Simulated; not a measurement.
The numbers below are computed, except where a source is named.
At4+, 81 electrons, occupied as [Hg] 6p1. Level of theory: scalar-relativistic Kohn-Sham, exchange-only PBE, spin-unpolarised, spherical densities, point nucleus (a radial shooting solver on a logarithmic mesh with Libxc functionals).

Local quantities along the radius. ELF = 1/(1 + alpha^2) is the electron localisation function; alpha = (tau - tau_W)/tau_unif compares the Pauli kinetic energy density with that of the uniform gas; s = |grad rho|/(2 (3 pi^2)^(1/3) rho^(4/3)) is the reduced gradient; r v_xc is r times the local exchange-correlation potential (hartree bohr). tau is taken from the large components.

r (bohr)    ELF    alpha       s    r v_xc
0.001771  0.999  0.02814  0.7247   -0.2034
0.002419  0.999  0.03473  0.6633   -0.2424
0.003305  0.998  0.04596  0.6300   -0.2896
0.004515  0.996  0.06656  0.6226   -0.3436
0.006168  0.988   0.1081  0.6406   -0.4003
0.008427  0.961   0.2016  0.6820   -0.4533
0.0116    0.838   0.4390  0.7307   -0.4955
0.01585   0.526   0.9500  0.7084   -0.5221
0.02166   0.334    1.412  0.5025   -0.5517
0.02959   0.483    1.035  0.2955   -0.6640
0.04042   0.718   0.6268  0.3183   -0.8155
0.05523   0.682   0.6822  0.4453   -0.8942
0.07545   0.386    1.262  0.4255   -0.8932
0.1031    0.474    1.053  0.2107    -1.029
0.1408    0.711   0.6377  0.3220    -1.215
0.1939    0.421    1.172  0.4771    -1.145
0.2649    0.409    1.201  0.1654    -1.220
0.3619    0.717   0.6278  0.2983    -1.459
0.4944    0.491    1.018  0.5566    -1.299
0.6755    0.364    1.321  0.3888    -1.154
0.9228    0.668   0.7054  0.4347    -1.236
1.261     0.524   0.9535  0.7047    -1.073
1.722     0.370    1.305  0.9548   -0.8578
2.353     0.388    1.256   1.528   -0.6404
3.24      0.168    2.225   3.494   -0.4991
4.427     0.008    11.12   11.43   -0.3091
6.048     0.000    154.9   60.62  -0.08759

On this mesh the ELF has minima near r = 0.022, 0.089, 0.23, 0.58 bohr, which separate the shells, and maxima near 0.047 (0.74), 0.14 (0.71), 0.36 (0.72), 0.92 (0.67), 2.4 (0.39).

Self-consistent cycle (total energy in hartree, residual of the potential): 1: -22821.69258, 3e+01; 2: -22851.66960, 1e+01; 3: -22859.50370, 1e+00; 4: -22859.31148, 1e+00; 5: -22859.39241, 4e-02; 6: -22859.39973, 1e-02; 7: -22859.39977, 7e-03; 8: -22859.39981, 2e-03; 9: -22859.39982, 5e-05; 10: -22859.39982, 3e-05; 11: -22859.39982, 3e-06; 12: -22859.39982, 5e-07; 13: -22859.39982, 8e-09.

Run time: the calculation behind this took 0.23 s (wall time) on one thread (processor not recorded).
